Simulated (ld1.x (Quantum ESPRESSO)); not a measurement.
**LDA (PZ) PAW dataset for chlorine, non-relativistic all-electron reference.**

Input for ld1.x (Quantum ESPRESSO) 7.5:

```
&input
   title='Cl', zed=17., rel=0, dft='PZ', iswitch=3,
   config='[Ne] 3s2 3p4 3d-2',
   nld=3, rlderiv=1.40, eminld=-4.0, emaxld=5.0, deld=0.02
 /
 &inputp
   pseudotype=3, lpaw=.true., tm=.true., lloc=-1, rcloc=1.10,
   nlcc=.true., new_core_ps=.true., rcore=0.65,
   which_augfun='BESSEL', rmatch_augfun=0.75,
   file_pseudopw='Cl.UPF', file_wfcaegen='ae.wfc', file_wfcncgen='nc.wfc', file_beta='beta', file_chi='chi', file_wfcusgen='us.wfc'
 /
6
3S  1  0   2.00   0.00  0.85  1.15  0.0
3S  1  0   0.00   0.90  0.85  1.15  0.0
3P  2  1   4.00   0.00  1.05  1.30  0.0
3P  2  1   0.00  -0.95  1.05  1.30  0.0
3D  3  2  -2.00  -0.10  1.05  1.15  0.0
3D  3  2  -2.00   1.15  1.05  1.15  0.0
 &test
   configts(1)='3s2 3p4'
 /
```

Command:

```bash
ld1.x < Cl.in > Cl.out
```

The program printed (shortened: banner, matrices, multipoles, cross overlaps and the repeated all-electron block are left out):

```
[... start of the log left out ...]
     s(1S/1S) =  1.000000  <r> =   0.0917  <r2> =    0.0113  r(max) =   0.0603
     s(2S/2S) =  1.000000  <r> =   0.4480  <r2> =    0.2384  r(max) =   0.3649
     s(2P/2P) =  1.000000  <r> =   0.4081  <r2> =    0.2076  r(max) =   0.3025
     s(3S/3S) =  1.000000  <r> =   1.4958  <r2> =    2.5895  r(max) =   1.2735
     s(3P/3P) =  1.000000  <r> =   1.7064  <r2> =    3.4428  r(max) =   1.3900

     ------------------------ End of All-electron run ------------------------

     --------------------- Generating PAW atomic setup --------------------

      Generating local potential from pseudized AE potential:
      Matching radius rcloc =   1.1000

      Local pseudo, rcloc= 1.096 Estimated cut-off energy=    19.76 Ry

      Computing core charge for nlcc:

       r > 0.66 : true rho core
      Core charge pseudized with two Bessel functions
      Integrated core pseudo-charge :   7.02
      Wfc-us  3S rcutus= 1.152  Estimated cut-off energy=    32.23 Ry
      Wfc-us  3S rcutus= 1.152  Estimated cut-off energy=    36.99 Ry
      Wfc-us  3P rcutus= 1.306  Estimated cut-off energy=    43.41 Ry
      Wfc-us  3P rcutus= 1.306  Estimated cut-off energy=    44.18 Ry
      Wfc-us  3D rcutus= 1.152  Estimated cut-off energy=    81.30 Ry
      Wfc-us  3D rcutus= 1.152  Estimated cut-off energy=    83.45 Ry

     Required augmentation: BESSEL   radius:    0.750000
     Suggested rho cutoff for augmentation: 174.94 Ry

 %%%%%%%%%%%%%%%%%%%%%%%%%%%%%%%%%%%%%%%%%%%%%%%%%%%%%%%%%%%%%%%%%%%%%%%%%%%%%%
     Error in routine new_paw_hamiltonian (1):
     negative rho
 %%%%%%%%%%%%%%%%%%%%%%%%%%%%%%%%%%%%%%%%%%%%%%%%%%%%%%%%%%%%%%%%%%%%%%%%%%%%%%

     stopping ...
```

The run stopped because the spherical valence density built from the smooth waves and the augmentation charge turned negative at some radius.

The run took about 0.68 s on one core of a shared server CPU.
